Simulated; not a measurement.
Reactions of H$_{8}$OSi$_{3}$, SMILES `[SiH3]O[SiH2][SiH3]`.

Computed with an electronic-structure code on PBE0-D4/def2-TZVP structures; ΔE is electronic, products minus reactants. CBS: MP2 limit from def2 TZ/QZ plus the TZ coupled-cluster correction, frozen cores. For Ge, Mg, Se outer-core shells are correlated without core-valence functions, which leaves a few kJ/mol of doubt a bond. Scalar relativity is left out up to krypton. Each species was taken in one conformer, which may not be the lowest.

```json
{"reaction": "`[SiH3]O[SiH2][SiH3]` + `CSBO` → `CSBO[SiH3]` + `O[SiH2][SiH3]`", "MP2/CBS(def2) (kJ/mol)": "16", "CCSD(T)/CBS(def2) (kJ/mol)": "16"}
{"reaction": "`[SiH3]O[SiH2][SiH3]` + `[NH2][GeH3]` → `[SiH3][SiH2][NH][GeH3]` + silanol", "MP2/CBS(def2) (kJ/mol)": "44", "CCSD(T)/CBS(def2) (kJ/mol)": "45"}
{"reaction": "`[SiH3]O[SiH2][SiH3]` + `[NH2][GeH3]` → `[SiH3][NH][GeH3]` + disiloxane", "MP2/CBS(def2) (kJ/mol)": "-70", "CCSD(T)/CBS(def2) (kJ/mol)": "-61"}
{"reaction": "`[SiH3]O[SiH2][SiH3]` + `CC[SeH]` → `CC[Se][SiH3]` + disiloxane", "MP2/CBS(def2) (kJ/mol)": "-77", "CCSD(T)/CBS(def2) (kJ/mol)": "-66"}
{"reaction": "`[SiH3]O[SiH2][SiH3]` + `[OH][MgH]` → `[MgH][O][SiH3]` + disiloxane", "MP2/CBS(def2) (kJ/mol)": "-134", "CCSD(T)/CBS(def2) (kJ/mol)": "-127"}
{"reaction": "`[SiH3]O[SiH2][SiH3]` + `OC[SiH2]O` → `OC[SiH](O)[SiH3]` + `O[SiH2][SiH3]`", "MP2/CBS(def2) (kJ/mol)": "119", "CCSD(T)/CBS(def2) (kJ/mol)": "111"}
{"reaction": "`[SiH3]O[SiH2][SiH3]` + `OCF` → `OC(F)[SiH2][SiH3]` + silanol", "MP2/CBS(def2) (kJ/mol)": "132", "CCSD(T)/CBS(def2) (kJ/mol)": "129"}
{"reaction": "`[SiH3]O[SiH2][SiH3]` + `[GeH3][SeH]` → `[SiH3][Se][GeH3]` + `O[SiH2][SiH3]`", "MP2/CBS(def2) (kJ/mol)": "33", "CCSD(T)/CBS(def2) (kJ/mol)": "37"}
{"reaction": "`[SiH3]O[SiH2][SiH3]` + `[SiH3][SiH2][GeH2][SiH2][GeH3]` → `[SiH3][SiH2][SiH2][GeH2][SiH2][GeH3]` + `O[SiH2][SiH3]`", "MP2/CBS(def2) (kJ/mol)": "100", "CCSD(T)/CBS(def2) (kJ/mol)": "94"}
{"reaction": "`[SiH3]O[SiH2][SiH3]` + `N[SiH2]F` → `F[SiH2]N[SiH2][SiH3]` + silanol", "MP2/CBS(def2) (kJ/mol)": "49", "CCSD(T)/CBS(def2) (kJ/mol)": "50"}
```

Largest T1 diagnostic: 0.013, for `[SiH3][SiH2][SiH2][GeH2][SiH2][GeH3]`.

Wall times of runs on species here (4 to 20 atoms): PBE0-D4/def2-TZVP relaxation (23 runs), 4.4 s to 3.1 min each on 2 to 6 threads, plus one NVIDIA H100 GPU for 2 of the runs; PBE0-D4/def2-TZVP vibrational analysis (18 runs), 4.2 s to 3.2 min each on 2 to 4 threads. They ran on various AMD EPYC, Arm Neoverse and Intel Xeon processors (where recorded). Some hosts and some GPUs were shared, so the times are rough. The program was a development build.
